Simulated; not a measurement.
The gradient vanishes at this geometry of TlF2 (point group D∞h).

```xyz
3

Tl     0.0000     0.0000     0.0000
F      0.0000     0.0000     2.1393
F      0.0000     0.0000    -2.1393
```
Charge 0, spin multiplicity 2.

### Question
Is this stationary point a minimum or a saddle point for PBE/def2-TZVP with def2 ECPs, unrestricted? Give the evidence from the Hessian.

### Answer
Saddle of order 2, 52i, 52i cm⁻¹. Vibrational wavenumbers (cm⁻¹): 52i, 52i, 392, 401. The lowest imaginary mode moves mainly F2, F3. Stepping along it and relaxing lowers the energy by 0.044 eV: the bonds are kept, in a shape that is bent, 138° (that point against this one: sorted bond angles differing by up to 42°), and the point group is then C2v (minimum). At the final point <S²> = 0.75. Spin–orbit coupling is left out, which matters for heavy atoms.
